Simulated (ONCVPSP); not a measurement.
# Hardness and transferability of assorted potentials

Generated with ld1.x 7.5 (TM, RRKJ, ultrasoft, PAW), atompaw 4.2 or ONCVPSP 4.0.1. The cutoff is in Ry: for ld1.x and atompaw files where the sum of valence levels is converged to 10 mRy in a Bessel basis, for ONCV files where the hardest occupied wave has 1 mHa per electron of residual kinetic energy. The error is the largest all-electron minus pseudo excitation energy over each file’s own four to seven test configurations (ionisations up to +4, promotions, holes and added fractions of an electron), all of which were solved. The labels leave out finer settings (local radius, basis sizes, second energies), which also bear on the numbers. Spin-polarised tests are not counted. The rows are a selection from randomly drawn settings: files with unsolved tests, undetermined cutoffs or missed reference levels are left out.

A true bound ghost makes a file unfit for plane-wave use even where its test errors are small: the radial tests pick states by their node count and pass the ghost by.

| element | potential | cutoff (Ry) | largest error (meV) | bound ghosts |
| --- | --- | --- | --- | --- |
| Cr | ONCV, PBEsol, fully relativistic, rc 0.85/0.90/1.80 (spd), local smoothed, core correction yes, reference 3s2 3p6 3d5, qcut 8.8/7.5/10.3, projectors 2/2/2 | 147 | +124 | none |
| Fe | ONCV, PBEsol, scalar-relativistic, rc 1.30/1.10/1.90 (spd), local smoothed, core correction no, reference 3s2 3p6 3d6 4s2, qcut 9/10.5/7.9, projectors 2/3/2 | 67 | -645 | none |
| In | ONCV, PBE, scalar-relativistic, rc 2.05/3.05/1.10 (spd), local smoothed, core correction yes, reference 4d10 5s1.5 5p1.5, qcut 2.6/2.3/10.2, projectors 3/2/2 | 84 | -16 | s, p |
| La | ONCV, LDA (Perdew-Zunger), scalar-relativistic, rc 1.70/2.54/3.30/2.85 (spdf), local smoothed, core correction yes, reference 5s2 5p6 5d1, qcut 4/4.8/4.9/3.9, projectors 2/3/2/1 | 99 | -0.6 | s |
| Er | ONCV, PBE, scalar-relativistic, rc 2.25/1.75/2.80 (spd), local smoothed, core correction yes, reference 5s2 5p6 5d1 6s0.5, qcut 4.8/7.5/4.4, projectors 2/1/1 | 45 | +27 | none |
| Bi | ONCV, LDA (Perdew-Wang 92), scalar-relativistic, rc 1.50/1.70/1.60 (spd), local smoothed, core correction yes, reference 5s2 5p6 5d10 6s2 6p2.75, qcut 7.7/9.8/7.7, projectors 2/2/1 | 49 | -11 | none |
| Th | ONCV, PBE, scalar-relativistic, rc 2.45/1.95/4.00/3.85 (spdf), local smoothed, core correction yes, reference 6s2 6p6 6d3 7s1, qcut 4.8/4.6/3.4/3.3, projectors 2/2/3/2 | 21 | +593 | none |

Q: Fill in the row for Ga: ONCV, LDA (Perdew-Zunger), scalar-relativistic, rc 1.65/2.70/2.55 (spd), local smoothed, core correction yes, reference 4s2 4p0.5, qcut 4.6/3.2/4, projectors 3/2/1.

A: cutoff 15 Ry, largest error -91 meV, bound ghosts: s.

Q: Fill in the row for Mo: ONCV, PBE, scalar-relativistic, rc 1.60/1.45/2.60 (spd), local smoothed, core correction no, reference 4s2 4p6 4d5 5s1, qcut 6/10.8/4.9, projectors 2/1/3.

A: cutoff 67 Ry, largest error +142 meV, bound ghosts: none.

Run times: 9 timed runs behind this took 3.9 to 9.1 s of wall time each (median 5.2 s), on one thread (processor not recorded).
